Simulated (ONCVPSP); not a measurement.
# Pseudopotential generation for Li: ONCV, PBEsol, scalar-relativistic.

The input file (ONCVPSP 4.0.1):

```
# ATOM AND REFERENCE CONFIGURATION
# atsym  z   nc   nv     iexc    psfile
  Li 3.00    1    1  -116133      upf
#
#   n    l    f
    1    0    2.00
    2    0    1.00
#
# PSEUDOPOTENTIAL AND OPTIMIZATION
# lmax
    1
#
#   l,   rc,      ep,       ncon, nbas, qcut
    0    3.30    0.00    5    8    2.10
    1    3.25    0.12    4    7    2.50
#
# LOCAL POTENTIAL
# lloc, lpopt,  rc(5),   dvloc0
    4    1    2.50    6.00
#
# VANDERBILT-KLEINMAN-BYLANDER PROJECTORs
# l, nproj, debl
    0    2    3.50
    1    2    1.20
#
# MODEL CORE CHARGE
# icmod, fcfact, rcfact
    3    1.50    1.50
#
# LOG DERIVATIVE ANALYSIS
# epsh1, epsh2, depsh
   -2.00    5.00    0.02
#
# OUTPUT GRID
# rlmax, drl
    6.00    0.01
#
# TEST CONFIGURATIONS
# ncnf
    2
# nvcnf
#   n    l    f
    1
    2    0    0.50
#
    2
    2    0    0.00
    2    1    1.00
#
```

Command:

```bash
oncvpsp.x < Li.dat > Li.out
```

Resulting log (shortened: citation, most of the input echo, consistency checks and plot data are left out):

```
ONCVPSP  (Optimized Norm-Conservinng Vanderbilt PSeudopotential)
scalar-relativistic version 4.0.1

#   n    l    f        energy (Ha)
    1    0    2.00    -1.8879180E+00
    2    0    1.00    -1.0370434E-01

Reference configufation results
  iterations    20
  all-electron total energy (Ha)   -7.38781492D+00

Begin loop to  construct optimized pseudo wave functions
and semi-local pseudopoentials for all angular momenta

   Wellstate for l =  0  n =  6
     eigenvalue =   3.3963
     asymptotic potential =   3.8963
     half-point radius =  5.4111

Calculating optimized projector #   1

 for l=   0

    Fraction of norm inside rc  0.402912
    Optimizing pswf for qcut=   2.10 a_B^-1,  ecut=   2.20 Ha
    Residual kinetic energy error=  3.99D-04 Ha

    Energy error per electron        Cutoff
         Ha          eV             Ha
         0.01000     0.27211        0.31
         0.00100     0.02721        1.67
         0.00010     0.00272        5.58
         0.00001     0.00027       13.11

Calculating optimized projector #   2

 for l=   0

    Fraction of norm inside rc  0.208144
    Optimizing pswf for qcut=   2.10 a_B^-1,  ecut=   2.20 Ha
    Residual kinetic energy error=  8.27D-01 Ha

    Energy error per electron        Cutoff
         Ha          eV             Ha
         0.01000     0.27211       19.23
         0.00100     0.02721       21.93
         0.00010     0.00272       24.29
         0.00001     0.00027       31.25

WARNING wellstate: moderately localized bound state found for n= 2 l=  1
WARNING scattering state with energy  0.05000000
WARNING will be used for the first projector

   Wellstate for l =  1  n =  3
     eigenvalue =   0.0500
     asymptotic potential =   0.5500
     half-point radius = 24.2343

   Wellstate for l =  1  n =  4
     eigenvalue =   1.2500
     asymptotic potential =   1.7500
     half-point radius =  5.2174

Calculating optimized projector #   1

 for l=   1

    Fraction of norm inside rc  0.128762
    Optimizing pswf for qcut=   2.49 a_B^-1,  ecut=   3.11 Ha
    Residual kinetic energy error=  1.01D-04 Ha

    Energy error per electron        Cutoff
         Ha          eV             Ha
         0.01000     0.27211        0.76
         0.00100     0.02721        1.92
         0.00010     0.00272        3.13
         0.00001     0.00027       11.06

Calculating optimized projector #   2

 for l=   1

    Fraction of norm inside rc  0.386724
    Optimizing pswf for qcut=   2.49 a_B^-1,  ecut=   3.11 Ha
    Residual kinetic energy error=  2.88D-02 Ha

    Energy error per electron        Cutoff
         Ha          eV             Ha
         0.01000     0.27211        3.92
         0.00100     0.02721       13.19
         0.00010     0.00272       18.33
         0.00001     0.00027       20.75

Construct Vanderbilt / Kleinmman-Bylander projectors

B matrix Hermiticity error, ll=   0
   1   2   -6.0281E-06

  Orthonormal projector coefficients -1.4287E+01 -2.0134E+00

B matrix Hermiticity error, ll=   1
   1   2    1.0244E-06

  Orthonormal projector coefficients -3.5793E+00 -6.8214E-01

Model core correction analysis
  based on d2Exc/dn_idn_j

d2excae - all-electron derivatives

   -5.154839D-02

d2excps - pseudofunction derivatives with no core correction

   -5.356509D-02

rms 2nd derivative error    2.016706E-03

rmatch, rhocmatch    1.6280    0.0382

Teter function model core charge with specified parameters

d2excps - pseudofunction derivatives with core correction

   -5.149127D-02

rms 2nd derivative error    5.711566E-05

Pseudoatom total energy   -0.189373

Diagnostic tests using Vanderbilt-Kleinman-Bylander pseudopotentials
  1 or more projectors used as specified by nproj input data

   l    rcore       rmatch      e in        delta e   norm test  slope test

   0   3.3175862   3.4183153  -0.1037043  -0.0000001   0.9999979   1.0000043
run_diag: lschvkbbe ERROR   2   3   0  60  3.39629566E+00  3.00666610E+00
   0   3.3175862   3.4183153   3.3962957  -0.3896296   2.4830674   2.1589238

   1   3.2585792   3.3575167   0.0500000   0.0000001   1.0000013   1.0000013
   1   3.2585792   3.3575167   1.2500000   0.0000050   1.0000074   1.0000074

 Testing for bound ghosts
   n   l    E NL Schr. Eq   E Basis Diag.   E Cutoff

       0                       -5.742165     23.69  WARNING - GHOST(-)
   1   0       -0.103704       -0.101906     23.69

   2   1       -0.038775       -0.031125     20.87

 Testing for highly-localized positive-energy ghosts
       l    <radius>/rc     E Basis Diag.   E Cutoff

       0        0.854512        3.452378     23.69  WARNING - GHOST(+)

       0        0.918841       14.851128     23.69  WARNING - GHOST(+)

Test configuration 0

   n   l     f        eae           eps        diff
   1   0  2.0000   -1.88791799
   2   0  1.0000   -0.10370434   -0.10370445   -1.10D-07

    Total energies and differences
      AE_ref= -7.38781492D+00  AE_tst= -7.38781492D+00  dif=  0.00D+00
      PS_ref= -1.89372725D-01  PS_tst= -1.89372725D-01  dif= -1.03D-15
      PSP excitation error=  1.03D-15

Test configuration 1

   n   l     f        eae           eps        diff
   1   0  2.0000   -2.03020864
   2   0  0.5000   -0.19286282   -0.19326465   -4.02D-04

    Total energies and differences
      AE_ref= -7.38781492D+00  AE_tst= -7.31383449D+00  dif=  7.40D-02
      PS_ref= -1.89372725D-01  PS_tst= -1.15255241D-01  dif=  7.41D-02
      PSP excitation error= -1.37D-04

Test configuration 2

   n   l     f        eae           eps        diff
   1   0  2.0000   -1.94492385
   2   1  1.0000   -0.05651817   -0.05663530   -1.17D-04

    Total energies and differences
      AE_ref= -7.38781492D+00  AE_tst= -7.32309430D+00  dif=  6.47D-02
      PS_ref= -1.89372725D-01  PS_tst= -1.24355086D-01  dif=  6.50D-02
      PSP excitation error= -2.97D-04
```

Note: ghosts flagged at negative energy: s at -156.3 eV; GHOST(+) flagged for s at 93.9 eV, s at 404.1 eV. A true bound ghost makes a file unfit for plane-wave use.

The run took about 3 s on one core of a shared server CPU.
